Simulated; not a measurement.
Results of a calculation; reference values are marked as such.
Pt+, configuration [Xe] 4f14 5d9. Code: a radial shooting solver on a logarithmic mesh with Libxc functionals. Model: Dirac Kohn-Sham, LDA (Slater exchange, Perdew-Wang correlation), spin-unpolarised, spherical densities, point nucleus; open shells fill j = l - 1/2 first.

Normalised radial functions P(r) = r R(r) (large component), r in bohr:

| r | 5p1/2 | 5p3/2 | 5d3/2 |
|---|---|---|---|
| 0.003173 | 0.0313 | 0.0113 | 0.0002 |
| 0.004231 | 0.0443 | 0.0188 | 0.0005 |
| 0.005644 | 0.0628 | 0.0308 | 0.0010 |
| 0.007527 | 0.0891 | 0.0496 | 0.0020 |
| 0.01012 | 0.1260 | 0.0787 | 0.0042 |
| 0.0135 | 0.1724 | 0.1189 | 0.0085 |
| 0.018 | 0.2260 | 0.1708 | 0.0168 |
| 0.02401 | 0.2763 | 0.2283 | 0.0324 |
| 0.03203 | 0.3009 | 0.2743 | 0.0598 |
| 0.04271 | 0.2650 | 0.2764 | 0.1040 |
| 0.05697 | 0.1334 | 0.1937 | 0.1659 |
| 0.0766 | -0.1022 | -0.0022 | 0.2358 |
| 0.1022 | -0.3433 | -0.2498 | 0.2745 |
| 0.1363 | -0.4168 | -0.3977 | 0.2277 |
| 0.1817 | -0.1658 | -0.2597 | 0.0536 |
| 0.2424 | 0.3199 | 0.1683 | -0.2073 |
| 0.3233 | 0.6226 | 0.5534 | -0.3961 |
| 0.4346 | 0.3273 | 0.4436 | -0.3222 |
| 0.5797 | -0.4224 | -0.1915 | 0.0375 |
| 0.7732 | -1.0439 | -0.8694 | 0.4961 |
| 1.031 | -1.1136 | -1.0972 | 0.8049 |
| 1.375 | -0.7464 | -0.8416 | 0.8448 |
| 1.835 | -0.3330 | -0.4341 | 0.6776 |
| 2.466 | -0.0926 | -0.1447 | 0.4291 |
| 3.29 | -0.0158 | -0.0308 | 0.2167 |
| 4.388 | -0.0014 | -0.0036 | 0.0813 |
| 5.852 | 0.0000 | -0.0002 | 0.0205 |

5p1/2: eigenvalue -75.517 eV, 3 radial nodes at r = 0.0681, 0.202, 0.498 bohr, <r> = 1.03 bohr, 90 % of the charge inside 1.50 bohr. 5p3/2: eigenvalue -60.444 eV, 3 radial nodes at r = 0.0764, 0.219, 0.538 bohr, <r> = 1.14 bohr, 90 % of the charge inside 1.66 bohr. 5d3/2: eigenvalue -15.393 eV, 2 radial nodes at r = 0.194, 0.566 bohr, <r> = 1.61 bohr, 90 % of the charge inside 2.52 bohr.

Cost: the calculation behind this took 0.23 s on one thread (processor not recorded).
